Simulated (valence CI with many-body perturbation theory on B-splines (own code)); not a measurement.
## Lr LV: E2, M1 decay

Method: configuration interaction combined with many-body perturbation theory (CI+MBPT): three valence electrons over a frozen Dirac-Fock core [Kr] 4d10, a basis of 8 s, 8 p, 9 d, 9 f, 6 g, 3 h, 2 i functions for each j, with the one-electron correlation potential Σ1, the two-electron term Σ2, the three-electron term Σ3, Breit, model QED; selected CI, second order for the rest (own B-spline code, finite nucleus).

No measured spectrum was set against this ion. As an estimate, large intervals hold to a few tenths of a per cent, small ones and those within an open d or f shell to about a per cent. Core correlation moves these levels by up to 9100 cm⁻¹, and in measured spectra 5 to 20 % of such shifts remained as error; rates that hang on mixing are uncertain with them. Only levels of the ground parity were solved; by the run's estimate the other parity begins above the list, which can be wrong where configurations are misplaced.

Lines 1 to 50 of 120 in falling wavelength, among levels below 917490 cm⁻¹, chosen from the decays that carry over 1 % of a level's rate. Wavelengths and rates use the calculated energies. Electric multipoles are in the length gauge, E1 and E2 with the static RPA response of the core. Weak lines are less certain than strong ones. Lines between different terms over intervals too small for the method are left out, as are lines whose strength nearly cancels. The highest levels of a list are the least certain. Branching is blank where the lifetime is uncertain.

Levels are named by their leading jj configuration (3d3/2^4 stands for four electrons in 3d with j = 3/2), which in mixed levels can hold well under half, so a name can repeat and another be missing. Letters in brackets count levels of one name in rising energy.

```
λ vac (nm)                       Upper                       Lower  Type   A (s⁻¹)  Branch %
     375.7   (4f5/2^2 4f7/2) J=9/2 [b]  (4f5/2^2 4f7/2) J=11/2 [b]    M1  1.24e+02       1.8
     304.6      (4f5/2^2 4f7/2) J=15/2      (4f5/2^2 4f7/2) J=13/2    M1  2.68e+02     100.0
     216.6             (4f5/2^3) J=5/2             (4f5/2^3) J=3/2    M1  4.53e+01      93.9
     200.2   (4f5/2^2 4f7/2) J=9/2 [b]   (4f5/2^2 4f7/2) J=7/2 [b]    M1  1.41e+03      21.1
     181.9   (4f5/2^2 4f7/2) J=3/2 [b]   (4f5/2^2 4f7/2) J=3/2 [a]    M1  1.31e+03       2.1
     163.3  (4f5/2^2 4f7/2) J=11/2 [b]      (4f5/2^2 4f7/2) J=13/2    M1  3.53e+02       3.8
     160.7      (4f5/2^2 4f7/2) J=13/2  (4f5/2^2 4f7/2) J=11/2 [a]    M1  3.21e+03      99.6
     148.5   (4f5/2 4f7/2^2) J=7/2 [c]   (4f5/2 4f7/2^2) J=5/2 [b]    M1  2.07e+03       1.4
     146.6      (4f5/2 4f7/2^2) J=17/2      (4f5/2 4f7/2^2) J=15/2    M1  1.63e+03       1.5
     114.8  (4f5/2^2 4f7/2) J=11/2 [b]   (4f5/2^2 4f7/2) J=9/2 [a]    M1  9.58e+02      10.2
     94.40   (4f5/2^2 4f7/2) J=7/2 [c]   (4f5/2^2 4f7/2) J=9/2 [b]    M1  1.75e+03       3.0
     94.36  (4f5/2 4f7/2^2) J=13/2 [b]  (4f5/2 4f7/2^2) J=13/2 [a]    M1  1.48e+03       1.3
     87.92   (4f5/2^2 4f7/2) J=9/2 [b]   (4f5/2^2 4f7/2) J=9/2 [a]    M1  1.76e+03      26.2
     85.47             (4f5/2^3) J=5/2             (4f5/2^3) J=9/2    E2  2.91e+00       6.0
     80.98  (4f5/2^2 4f7/2) J=11/2 [b]  (4f5/2^2 4f7/2) J=11/2 [a]    M1  9.41e+02      10.1
     79.68   (4f5/2 4f7/2^2) J=9/2 [c]   (4f5/2 4f7/2^2) J=7/2 [a]    M1  2.37e+03          
     73.83   (4f5/2 4f7/2^2) J=7/2 [b]   (4f5/2^2 4f7/2) J=7/2 [c]    M1  2.86e+04      12.6
     73.74   (4f5/2^2 4f7/2) J=7/2 [c]   (4f5/2^2 4f7/2) J=5/2 [b]    M1  1.34e+04      23.3
     71.90   (4f5/2 4f7/2^2) J=9/2 [c]   (4f5/2 4f7/2^2) J=9/2 [a]    M1  1.75e+03          
     71.23            (4f7/2^3) J=15/2      (4f5/2 4f7/2^2) J=17/2    M1  4.35e+03       1.0
     68.84   (4f5/2 4f7/2^2) J=5/2 [c]   (4f5/2 4f7/2^2) J=5/2 [b]    M1  9.33e+03          
     66.75   (4f5/2 4f7/2^2) J=7/2 [c]   (4f5/2 4f7/2^2) J=7/2 [a]    M1  7.21e+03       4.7
     66.62   (4f5/2^2 4f7/2) J=9/2 [b]  (4f5/2^2 4f7/2) J=11/2 [a]    M1  3.21e+02       4.8
     64.07   (4f5/2^2 4f7/2) J=5/2 [a]             (4f5/2^3) J=5/2    M1  1.23e+04       8.5
     63.34   (4f5/2 4f7/2^2) J=9/2 [c]   (4f5/2^2 4f7/2) J=7/2 [c]    M1  8.21e+03          
     63.29   (4f5/2 4f7/2^2) J=5/2 [c]   (4f5/2 4f7/2^2) J=3/2 [b]    M1  2.58e+04          
     63.00   (4f5/2^2 4f7/2) J=3/2 [a]             (4f5/2^3) J=5/2    M1  7.65e+03       5.6
     62.69   (4f5/2^2 4f7/2) J=7/2 [a]             (4f5/2^3) J=5/2    M1  3.32e+03       7.8
     61.57  (4f5/2 4f7/2^2) J=11/2 [a]  (4f5/2^2 4f7/2) J=11/2 [b]    M1  9.54e+03       4.7
     58.40   (4f5/2 4f7/2^2) J=9/2 [b]   (4f5/2^2 4f7/2) J=9/2 [b]    M1  4.92e+04          
     56.93  (4f5/2 4f7/2^2) J=13/2 [a]      (4f5/2^2 4f7/2) J=13/2    M1  3.65e+04       8.7
     56.70   (4f5/2 4f7/2^2) J=3/2 [a]   (4f5/2^2 4f7/2) J=3/2 [b]    M1  5.58e+03       1.7
     56.36   (4f5/2 4f7/2^2) J=3/2 [a]   (4f5/2^2 4f7/2) J=5/2 [b]    M1  1.81e+04       5.6
     54.89   (4f5/2 4f7/2^2) J=7/2 [c]   (4f5/2^2 4f7/2) J=7/2 [c]    M1  2.92e+04      19.1
     53.12   (4f5/2 4f7/2^2) J=7/2 [a]   (4f5/2^2 4f7/2) J=7/2 [b]    M1  2.45e+04       8.1
     53.11  (4f5/2 4f7/2^2) J=11/2 [b]   (4f5/2^2 4f7/2) J=9/2 [b]    M1  3.59e+04      20.9
     52.98   (4f5/2^2 4f7/2) J=7/2 [c]   (4f5/2^2 4f7/2) J=7/2 [a]    M1  3.35e+03       5.8
     52.93      (4f5/2 4f7/2^2) J=15/2      (4f5/2^2 4f7/2) J=15/2    M1  8.66e+04          
     52.03   (4f5/2^2 4f7/2) J=7/2 [c]   (4f5/2^2 4f7/2) J=5/2 [a]    M1  2.01e+04      34.8
     51.98   (4f5/2^2 4f7/2) J=7/2 [b]             (4f5/2^3) J=5/2    M1  1.72e+05      97.5
     50.54   (4f5/2 4f7/2^2) J=5/2 [a]   (4f5/2^2 4f7/2) J=3/2 [b]    M1  2.03e+04       9.8
     49.45   (4f5/2^2 4f7/2) J=5/2 [a]             (4f5/2^3) J=3/2    M1  1.33e+05      91.5
     49.09             (4f7/2^3) J=9/2   (4f5/2 4f7/2^2) J=9/2 [b]    M1  2.46e+04       5.6
     48.80   (4f5/2^2 4f7/2) J=3/2 [a]             (4f5/2^3) J=3/2    M1  1.28e+05      94.4
     48.18   (4f5/2 4f7/2^2) J=9/2 [a]   (4f5/2^2 4f7/2) J=7/2 [a]    M1  7.79e+04      22.1
     47.94            (4f7/2^3) J=15/2      (4f5/2 4f7/2^2) J=15/2    M1  1.14e+05      26.6
     47.79  (4f5/2^2 4f7/2) J=11/2 [a]             (4f5/2^3) J=9/2    M1  2.65e+05     100.0
     47.02   (4f5/2^2 4f7/2) J=5/2 [b]             (4f5/2^3) J=5/2    M1  9.95e+04      58.7
     46.79   (4f5/2^2 4f7/2) J=3/2 [b]             (4f5/2^3) J=5/2    M1  5.67e+04      93.3
     46.53  (4f5/2 4f7/2^2) J=11/2 [b]  (4f5/2^2 4f7/2) J=11/2 [b]    M1  1.09e+05      63.7
```

The run behind this took 97 s of wall time on one thread of Arm Neoverse V1. The host was shared with other jobs, which can slow a run.
